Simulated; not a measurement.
Reactions of CH4ClFSn (`F[CH2][SnH2][Cl]`).

Isolated molecules relaxed with PBE0-D4/def2-TZVP; ΔE leaves out vibrations. CCSD(T)/CBS adds triple-zeta CCSD(T) − MP2 to the extrapolated MP2 energy (def2 sets, frozen cores). This one scheme is used for every species, atoms too. Functionals use def2-TZVPP. B3LYP here is the variant with VWN-RPA as its local correlation; programs differ in this. No spin–orbit coupling; open shells (•) take unrestricted orbitals. Spin–orbit coupling would lower the free atoms: a little for C, Cl, F; strongly for Sn. Elements past krypton have def2 core potentials. For Sn outer-core shells are correlated without core-valence functions, so the limit isn't a true one: a few kJ/mol of doubt a bond, and 10 to 20 or more in all where bonds break to atoms. Each species was taken in one conformer, which may not be the lowest.

| reaction | PBE0-D4 (kcal/mol) | B3LYP-D4 (kcal/mol) | HF/CBS(def2) (kcal/mol) | CCSD(T)/CBS(def2) (kcal/mol) |
| --- | --- | --- | --- | --- |
| `F[CH2][SnH2][Cl]` + H₂S → `[SH][SnH2][Cl]` + `CF` | -23.9 | -23.5 | -26.3 | -23.7 |
| `F[CH2][SnH2][Cl]` → C• + Cl• + F• + 4 H• + Sn• | 573.6 | 571.9 | 410.9 | 580.1 |
| `F[CH2][SnH2][Cl]` + HCl → `[Cl][SnH2][Cl]` + `CF` | -29.8 | -30.2 | -35.9 | -29.9 |
| `F[CH2][SnH2][Cl]` + `BC(C)=N` → `[BH2][SnH2][CH2]F` + `CC(=N)Cl` | 29.6 | 30.9 | 35.0 | 30.9 |
| `F[CH2][SnH2][Cl]` + SiH₄ → `F[CH2][SnH2][SiH3]` + HCl | 14.1 | 16.3 | 22.0 | 15.5 |
| `F[CH2][SnH2][Cl]` + H₂ → `[CH3][SnH2][Cl]` + H–F | -33.2 | -31.1 | -34.5 | -35.3 |
| `F[CH2][SnH2][Cl]` + `CBNCO` → `O[CH2][SnH2][Cl]` + `CBNCF` | -1.5 | -1.4 | -2.4 | -1.7 |
| `F[CH2][SnH2][Cl]` → `[F][SnH2][CH2]Cl` | 0.5 | 0.1 | 1.7 | -2.0 |
| `F[CH2][SnH2][Cl]` + H₂O → `[OH][SnH2][Cl]` + `CF` | -12.7 | -14.2 | -18.2 | -13.7 |
| `F[CH2][SnH2][Cl]` + `[SH][SnH2][Cl]` → `FC[S][SnH2][Cl]` + `[Cl][SnH3]` | 1.3 | 1.8 | 2.3 | 2.7 |

Largest T1 diagnostic: 0.015, for `BC(C)=N`.

Wall times of runs on species here (2 to 13 atoms): PBE0-D4/def2-TZVPP single point (22 runs), 0.05 to 7 s each; B3LYP-D4/def2-TZVPP single point (22 runs), 0.1 to 11 s each; PBE0-D4/def2-TZVP vibrational analysis (15 runs), 0.15 s to 2.3 min each; PBE0-D4/def2-TZVP relaxation (22 runs), 0.15 to 91 s each; CCSD(T)/def2-TZVPP single point (22 runs), 0.1 s to 8 min each. They ran on 2 to 4 threads of various Arm Neoverse and Intel Xeon processors (where recorded). Some hosts were shared, so the times are rough. The program was a development build.
